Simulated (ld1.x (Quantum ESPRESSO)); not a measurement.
# Pa, TM: configuration errors across variants

| Quantity | Value |
| --- | --- |
| Element | protactinium (Pa) |
| Generator | ld1.x (Quantum ESPRESSO) 7.5 |
| Type | norm-conserving Troullier–Martins (Kleinman–Bylander form) |
| Functional | PBE |
| Relativity | scalar-relativistic |
| Frozen core | [Xe] 4f14 5d10 |
| Valence charge | 13 |
| Reference configuration | 5f2 6s2 6p6 6d1 7s0 7p0 (charge +2) |
| Partial waves | 6p (bound): rc 2.15 bohr; 6d (bound): rc 3.35 bohr; 5f (bound): rc 1.15 bohr; 6s (bound): rc 1.50 bohr |
| Local potential | the s channel |
| Core correction | a·sin(br)/r model core inside 0.60 bohr |

All-electron excitation energies from the reference (eV): (1) 5f2 6s2 6p6 6d0 7s0 7p0 17.887; (2) 5f2 6s2 6p6 6d1 7s0 7p2 -12.060; (3) 5f2 6s2 6p6 6d2 7s0 7p0 -10.424; (4) 5f3 6s2 6p6 6d1 7s0 7p0 -9.738.

Tests that are not counted but printed errors over 1 eV. “base”: 5f2 6s2 6p6 6d1 7s1 7p1 (solver errors, printed error -1149 eV); 5f2 6s2 6p6 6d1 7s2 7p0 (solver errors, printed error -1141 eV); 1 more. “wave 6p (bound): rc 2.15 bohr becomes 6p (bound): rc 2.12 bohr”: 5f2 6s2 6p6 6d1 7s1 7p0 (solver errors, printed error -1144 eV); 5f2 6s2 6p6 6d1 7s2 7p0 (solver errors, printed error -1141 eV); 1 more. “wave 6d (bound): rc 3.35 bohr becomes 6d (bound): rc 4.40 bohr”: 5f2 6s2 6p6 6d1 7s2 7p0 (solver errors, printed error -1150 eV); 5f2 6s2 6p6 6d1 7s1 7p0 (solver errors, printed error -1144 eV); 1 more. “wave 6s (bound): rc 1.50 bohr becomes 6s (bound): rc 2.04 bohr”: 5f2 6s2 6p6 6d1 7s2 7p0 (pseudo-atom not self-consistent, printed error -1172 eV); 5f2 6s2 6p6 6d1 7s1 7p1 (solver errors, printed error -12.6 eV). “all radii but the core radius scaled by about 0.85 (s 1.28, p 1.84, d 2.86, f 0.98 bohr)”: 5f2 6s2 6p6 6d1 7s2 7p0 (solver errors, printed error -1165 eV); 5f2 6s2 6p6 6d1 7s0 7p2 (pseudo-atom not self-consistent, printed error -1095 eV); 2 more.

2 further variants failed, have other tests or too few solved ones, and are left out.

Errors AE − PS in meV (a dash: test not solved or not reliable):

| change | (1) | (2) | (3) | (4) | bound ghosts |
| --- | --- | --- | --- | --- | --- |
| base | -14 | +47 | -0.5 | -72 | none |
| wave 6p (bound): rc 2.15 bohr becomes 6p (bound): rc 2.12 bohr | -13 | +44 | -0.4 | -74 | none |
| wave 6d (bound): rc 3.35 bohr becomes 6d (bound): rc 4.40 bohr | +4.9 | +45 | +5.5 | -83 | none |
| wave 6s (bound): rc 1.50 bohr becomes 6s (bound): rc 2.04 bohr | -13 | +76 | -0.4 | -54 | none |
| all radii but the core radius scaled by about 0.85 (s 1.28, p 1.84, d 2.86, f 0.98 bohr) | -11 | – | 0.0 | -82 | none |

Give the same row for: core correction a·sin(br)/r model core inside 1.40 bohr.

-13, +47, -0.3, -65; bound ghosts: none. Not counted: 5f2 6s2 6p6 6d1 7s2 7p0 (pseudo-atom not self-consistent, printed error -1148 eV); 5f2 6s2 6p6 6d1 7s1 7p1 (pseudo-atom not self-consistent, printed error -1146 eV); 1 more.

Cost: 6 timed runs behind this took 3.9 to 8.2 s of wall time each (median 4.8 s), on one thread (processor not recorded).
